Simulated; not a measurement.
Saddle point of C₂H₁₀SeSi, singlet (C₂H₈Si (C[SiH2]C) + H₂Se → CH₆SeSi ([CH3][SiH2][SeH]) + CH₄; bonds formed: Si1–Se7, C2–H6; bonds broken: Si1–C2, H6–Se7), PBE0-D4/def2-TZVP structure:

```xyz
14
angstrom
Si -0.6558 -0.0905 -0.4536
C 0.7473 -1.4421 0.4830
H -0.6635 -1.1494 -1.5243
H -2.0184 -0.1808 0.1066
C 0.0507 1.4063 -1.3007
H 0.3829 -0.3267 0.9862
Se -0.1691 1.3500 1.8860
H 1.3250 -1.5118 1.4115
H 1.4396 -1.4527 -0.3574
H 0.0509 -2.2792 0.4505
H 0.0744 1.2568 -2.3833
H 1.0678 1.5958 -0.9498
H -0.5450 2.2857 -1.0516
H -1.0869 0.5385 2.6969
```

Energies are electronic, without zero-point energy. Barriers and step energies count from the start structure reached by relaxing down the imaginary mode; all methods use the PBE0-D4 structures, on which another method's saddle can fall below an end. Basis: def2-TZVPP, with def2-QZVPP for the basis limit; cores frozen in the correlated methods. Filled d shells of the heavier atoms are correlated. The def2 sets are not built for correlating such inner shells, so the correlated values are less sure here. B3LYP uses VWN-RPA correlation. Extrapolation: Hartree–Fock as exp(−7.88 √X), correlation as X^−2.97.

```json
{"method": "SPW92", "barrier (kJ/mol)": "154.0", "step energy (kJ/mol)": "-59.8"}
{"method": "PBE-D4", "barrier (kJ/mol)": "179.6", "step energy (kJ/mol)": "-67.6"}
{"method": "BLYP-D4", "barrier (kJ/mol)": "201.6", "step energy (kJ/mol)": "-65.8"}
{"method": "r2SCAN-D4", "barrier (kJ/mol)": "192.9", "step energy (kJ/mol)": "-69.1"}
{"method": "B97M-V", "barrier (kJ/mol)": "218.0", "step energy (kJ/mol)": "-64.1"}
{"method": "PBE0-D4", "barrier (kJ/mol)": "195.8", "step energy (kJ/mol)": "-68.8"}
{"method": "B3LYP-D4", "barrier (kJ/mol)": "213.9", "step energy (kJ/mol)": "-66.9"}
{"method": "r2SCAN0-D4", "barrier (kJ/mol)": "203.3", "step energy (kJ/mol)": "-69.9"}
{"method": "BHLYP-D4", "barrier (kJ/mol)": "232.8", "step energy (kJ/mol)": "-69.3"}
{"method": "CAM-B3LYP-D4", "barrier (kJ/mol)": "227.1", "step energy (kJ/mol)": "-63.4"}
{"method": "wB97X-V", "barrier (kJ/mol)": "?", "step energy (kJ/mol)": "-65.5"}
{"method": "wB97M-V", "barrier (kJ/mol)": "?", "step energy (kJ/mol)": "-64.8"}
{"method": "B2PLYP", "barrier (kJ/mol)": "222.5", "step energy (kJ/mol)": "-67.9"}
{"method": "PBE-QIDH", "barrier (kJ/mol)": "?", "step energy (kJ/mol)": "-70.0"}
{"method": "RPA on PBE", "barrier (kJ/mol)": "228.6", "step energy (kJ/mol)": "-62.6"}
{"method": "HF", "barrier (kJ/mol)": "288.2", "step energy (kJ/mol)": "-71.3"}
{"method": "MP2", "barrier (kJ/mol)": "211.7", "step energy (kJ/mol)": "-70.0"}
{"method": "CCSD", "barrier (kJ/mol)": "236.6", "step energy (kJ/mol)": "-65.0"}
{"method": "CCSD(T)", "barrier (kJ/mol)": "224.2", "step energy (kJ/mol)": "-65.1"}
```

Problem. Fill in the withheld barriers. (To be estimated.)

Solution. The calculation gives: wB97M-V 215.7; PBE-QIDH 209.4; wB97X-V 224.0 kJ/mol. Each is the energy of the saddle less that of the start structure, by the same method.

For comparison, the barrier by CCSD(T) at an estimated basis limit (MP2 extrapolated from triple and quadruple zeta, plus CCSD(T) − MP2 in triple zeta) is 216.0 kJ/mol.

T1 diagnostic: at most 0.011.

Labels in which every atom is bracketed show which atoms are joined, not bond orders.

For scale, one of the runs: CCSD(T)/def2-TZVPP, 292 basis functions, launched by `dft run in.yaml --threads 8 --pin off --events-out ev --progress --plain --max-ram 19148MiB`. Time: 4.2 min of wall clock on 8 CPU threads of an Intel Xeon; the host was shared. Peak host memory: 8.8 GiB.
